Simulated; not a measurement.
A geometry relaxed with PBE0-D3(BJ)/def2-TZVP, charge 0, multiplicity 1:

```xyz
15

C      1.5449    -0.0257    -0.1105
C      0.0477     0.0592     0.0199
C     -0.4630     1.3675     0.5614
C     -0.7850    -0.6455    -1.0074
C     -0.6940    -1.1888     0.3911
H      2.0313     0.1097     0.8604
H      1.9242     0.7487    -0.7844
H      1.8541    -0.9955    -0.5074
H     -0.0613     1.5617     1.5607
H     -0.1684     2.2007    -0.0842
H     -1.5531     1.3687     0.6328
H     -0.2741    -1.1858    -1.7956
H     -1.7170    -0.1846    -1.3127
H     -0.1216    -2.0957     0.5466
H     -1.5646    -1.0945     1.0295
```

Problem. Write the SMILES and the bond lengths and angles.

Solution. `CC1(C)CC1`
Bonded distances (Å): C1–C2 1.505, C1–H6 1.094, C1–H7 1.094, C1–H8 1.092, C2–C3 1.505, C2–C4 1.498, C2–C5 1.498, C3–H9 1.094, C3–H10 1.094, C3–H11 1.092, C4–C5 1.503, C4–H12 1.084, C4–H13 1.084, C5–H14 1.084, C5–H15 1.084. Bond angles (°): C2–C1–H6 111.0, C2–C1–H7 111.0, C2–C1–H8 111.3, H6–C1–H7 107.7, H6–C1–H8 107.8, H7–C1–H8 107.8, C1–C2–C3 114.7, C1–C2–C4 117.8, C1–C2–C5 117.8, C3–C2–C4 117.8, C3–C2–C5 117.8, C4–C2–C5 60.2, C2–C3–H9 111.0, C2–C3–H10 111.0, C2–C3–H11 111.3, H9–C3–H10 107.7, H9–C3–H11 107.8, H10–C3–H11 107.8, C2–C4–C5 59.9, C2–C4–H12 118.1, C2–C4–H13 118.1, C5–C4–H12 117.9, C5–C4–H13 117.9, H12–C4–H13 114.4, C2–C5–C4 59.9, C2–C5–H14 118.1, C2–C5–H15 118.1, C4–C5–H14 117.9, C4–C5–H15 117.9, H14–C5–H15 114.4.
